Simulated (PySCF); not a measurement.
Screening by computed properties: pick the candidate that meets the target.

Each SMILES stands for a single optimised conformer of the isolated species, non-relativistic unless stated; the electronic structure was computed with PySCF and density fitting.

Dipoles, sizes and rotational constants follow the conformer. The torsions of the flexible species, by atom-mapped SMILES:
- `[SiH3:1][SiH2:2][CH2:3][CH2:4][SiH2:5][S:6][SiH3:7]`: Si1–Si2–C3–C4 -175°, Si2–C3–C4–Si5 -179°, C3–C4–Si5–S6 -170°, C4–Si5–S6–Si7 178°
- `[SiH3:1][CH2:2][c:3]1[cH:4][cH:5][c:6]([SH:7])[cH:8][cH:9]1`: Si1–C2–C3–C4 91°, H–S7–C6–C5 0°
- `[CH2:1]=[CH:2][C@@H:3]([SiH3:4])[c:5]1[cH:6][cH:7][cH:8][s:9]1`: C1–C2–C3–Si4 100°, C2–C3–C5–C6 132°
- `[Cl:1][CH2:2][SiH2:3][C:4]1=[CH:5][C@H:6]1[CH:7]1[CH2:8][CH2:9]1`: Cl1–C2–Si3–C4 -63°, C2–Si3–C4–C5 -169°, C5–C6–C7–C8 -125°

Question: Wanted: smallest rotational constant between 0.55 GHz and 0.77 GHz (GFN2-xTB) and HOMO–LUMO gap below 6.3 eV (PBE0/pcSseg-1), at GFN2-xTB geometries. Which candidate meets both?
A. `[SiH3][C@@H](c1cccs1)C=C`
B. `ClC[SiH2]C1=C[C@H]1C1CC1`
C. `[SiH3][SiH2]CC[SiH2]S[SiH3]`
D. `[SiH3]CC1=CC=C(S)C=C1`
E. `C#C[C@@H]1S[SiH2]C12CCC2`

Answer: A. Computed values:
```
                    species  smallest rotational constant  HOMO–LUMO gap
[SiH3][SiH2]CC[SiH2]S[SiH3]                     0.228 GHz        6.85 eV
      [SiH3]CC1=CC=C(S)C=C1                     0.487 GHz        5.75 eV
   ClC[SiH2]C1=C[C@H]1C1CC1                     0.606 GHz        6.48 eV
   [SiH3][C@@H](c1cccs1)C=C                     0.730 GHz        6.03 eV
   C#C[C@@H]1S[SiH2]C12CCC2                     0.801 GHz        6.18 eV
```

Cost: 5 timed runs behind this (PBE0/pcSseg-1 NMR shielding; inputs of 19 to 21 atoms) took 39 to 84 s of wall time each (median 82 s), on one thread of Arm Neoverse N1 or Arm Neoverse V2. The hosts were shared with other jobs.
